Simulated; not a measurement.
Species: the gallium ion Ga4+. Configuration: [Ar] 3d9. Calculated with a radial shooting solver on a logarithmic mesh with Libxc functionals: Dirac Kohn-Sham, PBEsol, spin-unpolarised, spherical densities, point nucleus; open shells are shared between the two j in proportion to 2j + 1.

Normalised radial functions P(r) = r R(r) (large component), r in bohr:

```
   r/bohr * 2p1/2, o 3p3/2, + 3d5/2 (the largest magnitude, 2.21, reaches the edge; | marks zero, & curves that meet)
 0.003309                             &
 0.004705                             &
  0.00669                             &*
 0.009513                             &*
  0.01363                             +o*
  0.01939                             +o *
  0.02757                             + o   *
  0.03951                             +  o      *
  0.05618                             +    o         *
  0.07989                             |+     o             *
   0.1136                             | +      o                *
   0.1628                             |    + o                   *
   0.2315                             |o      +             *
   0.3292                     o       |           +*
   0.4718              o              |    *        +
   0.6709              o              |*           +
    0.954                   o         *         +
    1.356                         o   *     +
    1.944                            o* +
    2.765                             &+
```

2p1/2: eigenvalue -1175.9 eV, 0 radial nodes, <r> = 0.188 bohr, 90 % of the charge inside 0.309 bohr. 3p3/2: eigenvalue -155.09 eV, 1 radial node at r = 0.241 bohr, <r> = 0.674 bohr, 90 % of the charge inside 1.03 bohr. 3d5/2: eigenvalue -75.465 eV, 0 radial nodes, <r> = 0.745 bohr, 90 % of the charge inside 1.25 bohr.

Cost: the run behind this took 0.17 s (wall time) on one thread of Intel Xeon Platinum 8259CL. The host was shared with other jobs, which can slow a run.
